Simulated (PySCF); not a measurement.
C5H5Tl, triplet, at the geometry of the source list (a higher spin typed on purpose: for a closed-shell molecule this is an excited state) (core potentials on Tl); DF-B3LYP/def2-SVP (PySCF).

Input for PySCF:
```python
from pyscf import gto, scf, dft

mol = gto.M(
    atom='''
Tl    1.53740000    0.15470000   -1.58260000
C     0.38200000   -1.04520000    0.47540000
C    -0.63260000   -0.90450000   -0.49570000
C    -0.91450000    0.47210000   -0.63620000
C    -0.07470000    1.18170000    0.24900000
C     0.72630000    0.24360000    0.93660000
H     0.71050000   -1.97410000    0.90830000
H    -1.20550000   -1.70820000   -0.92630000
H    -1.73780000    0.88990000   -1.18940000
H    -0.15210000    2.22960000    0.48190000
H     1.36110000    0.46030000    1.77900000
''',
    basis='def2-svp',
    ecp={'Tl': 'def2-svp'},
    spin=2,
    verbose=4,
)

mf = dft.UKS(mol)
mf.xc = 'b3lyp'
mf.level_shift = 0.3
mf.max_cycle = 100
mf = mf.density_fit(auxbasis='def2-universal-jkfit')
mf.kernel()
mf.analyze()
```

### Question
Predict the main parts of the log of this PySCF run.

### Answer

```
PySCF version 2.14.0

[INPUT] verbose = 4
[INPUT] num. atoms = 11
[INPUT] num. electrons = 56
[INPUT] charge = 0
[INPUT] spin (= nelec alpha-beta = 2S) = 2
[INPUT] symmetry False subgroup None
[INPUT] Mole.unit = angstrom
[INPUT] Symbol           X                Y                Z      unit          X                Y                Z       unit  Magmom
[...]
nuclear repulsion = 291.756969202321
number of shells = 55
number of NR pGTOs = 216
number of NR cGTOs = 121
basis = def2-svp
ecp = {'Tl': 'def2-svp'}

******** <class 'pyscf.df.df_jk.DFUKS'> ********
method = DFUKS
initial guess = minao
damping factor = 0
level_shift factor = 0.3
DIIS = <class 'pyscf.scf.diis.CDIIS'>
diis_start_cycle = 1
diis_space = 8
diis_damp = 0
SCF conv_tol = 1e-09
SCF conv_tol_grad = None
SCF max_cycles = 100
direct_scf = False
number electrons alpha = 29  beta = 27
XC library pyscf.dft.libxc version 7.1.2
    S. Lehtola, C. Steigemann, M. J. T. Oliveira, and M. A. L. Marques,  SoftwareX 7, 1–5 (2018)
XC functionals = b3lyp
    P. J. Stephens, F. J. Devlin, C. F. Chabalowski, and M. J. Frisch,  J. Phys. Chem. 98, 11623 (1994)
radial grids:
    Treutler-Ahlrichs [JCP 102, 346 (1995); DOI:10.1063/1.469408] (M4) radial grids

becke partition: Becke, JCP 88, 2547 (1988); DOI:10.1063/1.454033
pruning grids: <function nwchem_prune>
grids dens level: 3
symmetrized grids: False
atomic radii adjust function: <function treutler_atomic_radii_adjust>
small_rho_cutoff = 0
Set gradient conv threshold to 3.16228e-05
tot grids = 142560
******** <class 'pyscf.df.df.DF'> ********
auxbasis = def2-universal-jkfit
init E= -344.865539167667

cycle= 1 E= -365.144923734039  delta_E= -20.3  |g|= 0.998  |ddm|= 9.03

cycle= 2 E= -365.649898277477  delta_E= -0.505  |g|= 0.61  |ddm|= 3.19
cycle= 3 E= -365.792629262377  delta_E= -0.143  |g|= 0.162  |ddm|= 0.599
cycle= 4 E= -365.811681516315  delta_E= -0.0191  |g|= 0.038  |ddm|= 0.353
cycle= 5 E= -365.8137606749  delta_E= -0.00208  |g|= 0.0188  |ddm|= 0.131
cycle= 6 E= -365.814366780466  delta_E= -0.000606  |g|= 0.00897  |ddm|= 0.0584
cycle= 7 E= -365.814606425525  delta_E= -0.00024  |g|= 0.00582  |ddm|= 0.0416
cycle= 8 E= -365.814718048045  delta_E= -0.000112  |g|= 0.00388  |ddm|= 0.029
cycle= 9 E= -365.81478594722  delta_E= -6.79e-05  |g|= 0.00292  |ddm|= 0.0233
cycle= 10 E= -365.814833414466  delta_E= -4.75e-05  |g|= 0.0025  |ddm|= 0.0199
cycle= 11 E= -365.8148712992  delta_E= -3.79e-05  |g|= 0.0023  |ddm|= 0.018
cycle= 12 E= -365.814903205775  delta_E= -3.19e-05  |g|= 0.00211  |ddm|= 0.0165
cycle= 13 E= -365.814932558625  delta_E= -2.94e-05  |g|= 0.00206  |ddm|= 0.0173
cycle= 14 E= -365.814961557669  delta_E= -2.9e-05  |g|= 0.00197  |ddm|= 0.0193
cycle= 15 E= -365.814983858534  delta_E= -2.23e-05  |g|= 0.00177  |ddm|= 0.0144
cycle= 16 E= -365.815005624873  delta_E= -2.18e-05  |g|= 0.00217  |ddm|= 0.0189
cycle= 17 E= -365.815025857415  delta_E= -2.02e-05  |g|= 0.00237  |ddm|= 0.0193
cycle= 18 E= -365.815042164842  delta_E= -1.63e-05  |g|= 0.00209  |ddm|= 0.0146
cycle= 19 E= -365.815055113957  delta_E= -1.29e-05  |g|= 0.00217  |ddm|= 0.0145
cycle= 20 E= -365.815065406098  delta_E= -1.03e-05  |g|= 0.00209  |ddm|= 0.0127
cycle= 21 E= -365.815073491147  delta_E= -8.09e-06  |g|= 0.00185  |ddm|= 0.0106
cycle= 22 E= -365.815079543722  delta_E= -6.05e-06  |g|= 0.00164  |ddm|= 0.00912
cycle= 23 E= -365.815084043288  delta_E= -4.5e-06  |g|= 0.00146  |ddm|= 0.00775
cycle= 24 E= -365.815087554438  delta_E= -3.51e-06  |g|= 0.00136  |ddm|= 0.00758
cycle= 25 E= -365.815090187638  delta_E= -2.63e-06  |g|= 0.00136  |ddm|= 0.00732
cycle= 26 E= -365.81509230355  delta_E= -2.12e-06  |g|= 0.00118  |ddm|= 0.0055
cycle= 27 E= -365.81509390832  delta_E= -1.6e-06  |g|= 0.00091  |ddm|= 0.00382
cycle= 28 E= -365.815095011161  delta_E= -1.1e-06  |g|= 0.000733  |ddm|= 0.00349
cycle= 29 E= -365.815095833126  delta_E= -8.22e-07  |g|= 0.000622  |ddm|= 0.00295
cycle= 30 E= -365.815096487214  delta_E= -6.54e-07  |g|= 0.000533  |ddm|= 0.00243
[...]
SCF not converged.
Total Energy =                        -365.815099220774130
[...]
spin_pop of  0 Tl 7py       0.00176
spin_pop of  0 Tl 7pz       0.00062
spin_pop of  0 Tl 8px       0.13805
spin_pop of  0 Tl 8py       0.63090
spin_pop of  0 Tl 8pz       0.09712
spin_pop of  0 Tl 5dxy      0.02151
spin_pop of  0 Tl 5dyz     -0.00174
spin_pop of  0 Tl 5dz^2     0.00035
spin_pop of  0 Tl 5dxz      0.00683
spin_pop of  0 Tl 5dx2-y2    0.00027
spin_pop of  0 Tl 6dxy      0.00179
spin_pop of  0 Tl 6dyz      0.00102
spin_pop of  0 Tl 6dz^2     0.00297
spin_pop of  0 Tl 6dxz      0.00632
spin_pop of  0 Tl 6dx2-y2    0.00596
spin_pop of  1 C 1s        0.00000
spin_pop of  1 C 2s       -0.00996
spin_pop of  1 C 3s        0.00787
spin_pop of  1 C 2px      -0.06934
spin_pop of  1 C 2py      -0.00784
spin_pop of  1 C 2pz      -0.06267
spin_pop of  1 C 3px       0.00694
spin_pop of  1 C 3py       0.00013
spin_pop of  1 C 3pz       0.00560
spin_pop of  1 C 3dxy      0.00005
spin_pop of  1 C 3dyz      0.00006
spin_pop of  1 C 3dz^2     0.00021
spin_pop of  1 C 3dxz      0.00066
spin_pop of  1 C 3dx2-y2    0.00031
spin_pop of  2 C 1s       -0.00001
spin_pop of  2 C 2s        0.01980
spin_pop of  2 C 3s        0.00050
spin_pop of  2 C 2px       0.18144
spin_pop of  2 C 2py       0.00704
spin_pop of  2 C 2pz       0.26238
spin_pop of  2 C 3px       0.00137
spin_pop of  2 C 3py       0.00057
spin_pop of  2 C 3pz       0.00085
spin_pop of  2 C 3dxy      0.00011
spin_pop of  2 C 3dyz      0.00012
spin_pop of  2 C 3dz^2    -0.00008
spin_pop of  2 C 3dxz     -0.00026
spin_pop of  2 C 3dx2-y2   -0.00009
spin_pop of  3 C 1s       -0.00000
spin_pop of  3 C 2s        0.00218
spin_pop of  3 C 3s        0.00414
spin_pop of  3 C 2px       0.03478
spin_pop of  3 C 2py      -0.00344
spin_pop of  3 C 2pz       0.06489
spin_pop of  3 C 3px       0.00171
spin_pop of  3 C 3py       0.00095
spin_pop of  3 C 3pz       0.00219
spin_pop of  3 C 3dxy      0.00018
spin_pop of  3 C 3dyz      0.00023
spin_pop of  3 C 3dz^2     0.00020
spin_pop of  3 C 3dxz      0.00021
spin_pop of  3 C 3dx2-y2   -0.00001
spin_pop of  4 C 1s       -0.00000
spin_pop of  4 C 2s        0.00406
spin_pop of  4 C 3s        0.00410
spin_pop of  4 C 2px       0.05800
spin_pop of  4 C 2py       0.00744
spin_pop of  4 C 2pz       0.06908
spin_pop of  4 C 3px       0.00101
spin_pop of  4 C 3py       0.00035
spin_pop of  4 C 3pz       0.00327
spin_pop of  4 C 3dxy     -0.00004
spin_pop of  4 C 3dyz      0.00007
spin_pop of  4 C 3dz^2     0.00021
spin_pop of  4 C 3dxz      0.00021
spin_pop of  4 C 3dx2-y2    0.00030
spin_pop of  5 C 1s       -0.00001
spin_pop of  5 C 2s        0.01950
spin_pop of  5 C 3s        0.00062
spin_pop of  5 C 2px       0.26609
spin_pop of  5 C 2py       0.01153
spin_pop of  5 C 2pz       0.16823
spin_pop of  5 C 3px       0.00092
spin_pop of  5 C 3py       0.00131
spin_pop of  5 C 3pz       0.00055
spin_pop of  5 C 3dxy      0.00007
spin_pop of  5 C 3dyz      0.00010
spin_pop of  5 C 3dz^2     0.00008
spin_pop of  5 C 3dxz     -0.00035
spin_pop of  5 C 3dx2-y2   -0.00006
spin_pop of  6 H 1s        0.00375
spin_pop of  6 H 2s        0.00644
spin_pop of  6 H 2px      -0.00003
spin_pop of  6 H 2py       0.00003
spin_pop of  6 H 2pz      -0.00000
spin_pop of  7 H 1s       -0.01432
spin_pop of  7 H 2s        0.00092
spin_pop of  7 H 2px       0.00012
spin_pop of  7 H 2py      -0.00003
spin_pop of  7 H 2pz       0.00013
spin_pop of  8 H 1s       -0.00384
spin_pop of  8 H 2s        0.00439
spin_pop of  8 H 2px       0.00009
spin_pop of  8 H 2py       0.00001
spin_pop of  8 H 2pz       0.00005
spin_pop of  9 H 1s       -0.00497
spin_pop of  9 H 2s        0.00441
spin_pop of  9 H 2px       0.00009
spin_pop of  9 H 2py      -0.00001
spin_pop of  9 H 2pz       0.00011
spin_pop of  10 H 1s       -0.01418
spin_pop of  10 H 2s        0.00096
spin_pop of  10 H 2px       0.00015
spin_pop of  10 H 2py       0.00001
spin_pop of  10 H 2pz       0.00009
In total            29.00000 | 27.00000
Dipole moment(X, Y, Z, Debye): -3.22865, -0.34475,  3.34327
```

The run did not converge; its last values are not results.
